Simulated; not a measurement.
[OsCp(CO)2(PF3)]+ (C7H5F3O2OsP⁺), relaxed as a singlet with RKS PBE-D4/def2-SVP, starting from the GFN2-xTB geometry. Force threshold 0.03 eV/Å.

In the def2 sets Os takes a core potential; there is no spin–orbit coupling.

Start:

```tsv
atom	x (Å)	y (Å)	z (Å)
Os1	-0.227	-0.309	-0.438
C2	1.060	1.271	0.579
C3	1.860	0.657	-0.397
C4	1.944	-0.740	-0.084
C5	1.286	-0.944	1.173
C6	0.708	0.274	1.560
H7	0.912	2.335	0.696
H8	2.392	1.154	-1.196
H9	2.612	-1.445	-0.559
H10	1.319	-1.851	1.758
H11	0.253	0.480	2.519
C12	-1.026	-2.034	-0.615
O13	-1.435	-3.086	-0.686
C14	-0.465	-0.084	-2.318
O15	-0.534	0.060	-3.438
P16	-2.171	0.782	0.186
F17	-2.901	0.375	1.513
F18	-3.441	0.783	-0.732
F19	-2.146	2.322	0.479
```

```
step  energy (eV)  largest force component (eV/Å)  SCF passes
   1  -31299.9463                           2.233          24
   2  -31300.2721                           0.639          29
   3  -31300.3546                           0.355          23
   4  -31300.3654                           0.213          25
   5  -31300.3683                           0.087          25
   6  -31300.3688                           0.035          25
   7  -31300.3690                           0.013          25
```

Force components are those of the run's own axes.

End:

```xyz
19

Os   -0.215   -0.253   -0.367
C     1.148    1.300    0.634
C     1.896    0.647   -0.397
C     1.995   -0.754   -0.076
C     1.323   -0.956    1.187
C     0.795    0.298    1.623
H     0.920    2.372    0.689
H     2.319    1.132   -1.287
H     2.539   -1.515   -0.650
H     1.233   -1.911    1.723
H     0.252    0.478    2.561
C    -1.046   -1.979   -0.503
O    -1.481   -3.045   -0.548
C    -0.486    0.044   -2.245
O    -0.577    0.241   -3.376
P    -2.188    0.726    0.121
F    -2.899    0.275    1.466
F    -3.387    0.604   -0.905
F    -2.140    2.296    0.350
```

By distances, no bond broke or formed. The bond that changes most is Os1–P16, from 2.32 to 2.26 Å (atoms count from 1).

No frequencies were taken in this run, so the end may be a saddle point.

It took 52 s on 6 threads of Intel Xeon on a shared host.
